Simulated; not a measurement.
A set of 12 reactions (ligand exchange), with CCSD(T)/CBS values in kJ/mol:

```csv
reaction,ΔE
`[SiH3]N[SiH2]S` + `C[SeH]` → `C[Se][SiH2]S` + `N[SiH3]`,-2.6
`NP(O)S` + H₂Se → `NP(S)[SeH]` + H₂O,8.7
`[F][Ga]([F])[Cl]` + H–F → `[F][Ga]([F])[F]` + HCl,42.8
`C[AsH]N[SiH3]` + CH₃NH₂ → `CN[AsH]C` + `N[SiH3]`,9.0
`[SiH3][SiH2]CS` + H₂Se → `SC[SiH2][SeH]` + SiH₄,-63.3
`[OH][SnH2][CH2][SiH3]` + `N[SiH3]` → `[OH][SnH2][NH][SiH3]` + `C[SiH3]`,-25.6
`BN(C)[SiH2]F` + H₂S → `BN(C)[SiH2]S` + H–F,87.9
`[Li][O]C` + `[Li][OH]` → `[Li][O][Li]` + CH₃OH,79.7
`[AlH2][NH][Si]1(Cl)CO1` + NH₃ → `N[Si]1(Cl)CO1` + `[NH2][AlH2]`,8.9
`B[CH2][GeH2][CH3]` + `[CH3][GeH]([NH2])[F]` → `B[NH][GeH]([CH3])[F]` + `[CH3][GeH2][CH3]`,-114.8
`CO[Si](C)(N)F` + H₂Se → `CO[Si](C)(F)[SeH]` + NH₃,5.3
`[CH3][Ge]([F])([F])[AlH2]` + `C[Si](O)(F)F` → `C[Si](F)(F)[O][AlH2]` + `[CH3][GeH]([F])[F]`,-144.3
```

Computed with an electronic-structure code on PBE0-D4/def2-TZVP structures; ΔE is electronic, products minus reactants. CBS: MP2 limit from def2 TZ/QZ plus the TZ coupled-cluster correction, frozen cores. This one scheme is used for every species. DFT in def2-TZVPP. B3LYP here is the variant with VWN-RPA as its local correlation; programs differ in this. Elements past krypton have def2 core potentials. For As, Ga, Ge, Li, Se, Sn outer-core shells are correlated without core-valence functions, which leaves a few kJ/mol of doubt a bond. Scalar relativity is left out up to krypton. One conformer a species, not always the lowest.

(1) Give the mean, mean absolute and largest difference (level minus CCSD(T)/CBS, kJ/mol) for: PBE-D4, PBE0-D4, B3LYP-D4, ωB97X-V, PBE, r2SCAN, B3LYP, CCSD/def2-TZVPP, CCSD(T)/def2-TZVPP, HF/def2-QZVPP, MP2/def2-QZVPP, SCS-MP2/def2-QZVPP, HF/CBS(def2), CCSD/CBS(def2). (Estimate.)

The largest T1 diagnostic in the set is 0.021, for `[Li][O][Li]` (customary mark 0.02).

CCSD(T)/CBS is a level of theory with its own doubt, and the functionals carry their triple-zeta basis error, so these figures describe this set and don't rank the functionals.

Answers

(1) The calculation gave: 
```csv
level,mean,mean absolute,largest
PBE-D4,-0.3,7.5,24.3
PBE0-D4,0.8,4.5,14.8
B3LYP-D4,0.4,3.0,-5.3
ωB97X-V,1.7,4.5,15.5
PBE,0.2,7.0,24.8
r2SCAN,0.3,3.1,6.2
B3LYP,1.3,7.0,14.9
CCSD/def2-TZVPP,1.7,4.9,11.0
CCSD(T)/def2-TZVPP,0.7,3.5,-7.2
HF/def2-QZVPP,3.5,14.8,32.1
MP2/def2-QZVPP,-3.1,3.3,-9.6
SCS-MP2/def2-QZVPP,-1.9,4.5,-10.7
HF/CBS(def2),3.5,15.0,32.5
CCSD/CBS(def2),1.0,2.2,4.8
```

Wall times of runs on species here (2 to 14 atoms): PBE-D4/def2-TZVPP single point (42 runs), 0.2 to 8.6 s each on 2 to 4 threads, plus one NVIDIA H100 GPU for 2 of the runs; wB97X-V/def2-TZVPP single point (42 runs), 0.4 to 13 s each on 2 to 4 threads, plus one NVIDIA H100 GPU for 2 of the runs; PBE0-D4/def2-TZVP relaxation (42 runs), 0.6 to 84 s each on 2 to 4 threads, plus one NVIDIA H100 GPU for 2 of the runs; PBE0-D4/def2-TZVP vibrational analysis (28 runs), 0.8 s to 4.8 min each on 2 to 4 threads. They ran on various AMD EPYC, Arm Neoverse and Intel Xeon processors (where recorded). Some hosts and some GPUs were shared, and the program was a development build.
